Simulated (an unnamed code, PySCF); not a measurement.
System: LiCl (charge 0, singlet). SMILES: [Cl-].[Li+]
Structure (B3LYP-D3(BJ)/def2-TZVP (unnamed code) minimum search):
```
Li
Cl 1 2.0169
```

Property: atomisation energy (electronic, to ground-state atoms), in eV. Valence correlation only, unless marked. UHF or UKS for open shells. No spin-orbit coupling. Non-relativistic. FCI takes restricted orbitals. The coupled-cluster limit lacks core correlation, which all-electron functionals hold. CBS(X,Y): correlation extrapolated as X^-3; Hartree-Fock from the larger set.

```csv
level,program,atomisation energy (eV),minus last row
HF/6-31G,unnamed code,3.35,-1.57
HF/6-31G*,unnamed code,3.52,-1.40
HF-D3(BJ)/def2-TZVPD,PySCF + dftd3,3.81,-1.11
B3LYP-D4/def2-TZVPD,unnamed code + dftd4,4.74,-0.18
PBE0/6-31G*,unnamed code,4.57,-0.35
PW6B95/def2-TZVPD,PySCF,4.76,-0.16
MN15-D3(BJ)/def2-TZVPD,PySCF + dftd3,5.09,0.17
B2PLYP/def2-TZVPD,unnamed code,4.74,-0.18
RPA@PBE/def2-QZVPP,unnamed code,4.25,-0.67
MP2/def2-TZVPP,unnamed code,4.74,-0.18
CCSD/def2-TZVPP,unnamed code,4.55,-0.37
CCSD/def2-QZVPPD,unnamed code,4.73,-0.19
CCSD(T)/def2-TZVPP,unnamed code,4.62,-0.30
FCI/STO-3G,unnamed code,4.13,-0.79
"CCSD(T)/CBS(def2-TZVPPD,def2-QZVPPD)",unnamed code,4.92,0.00
```
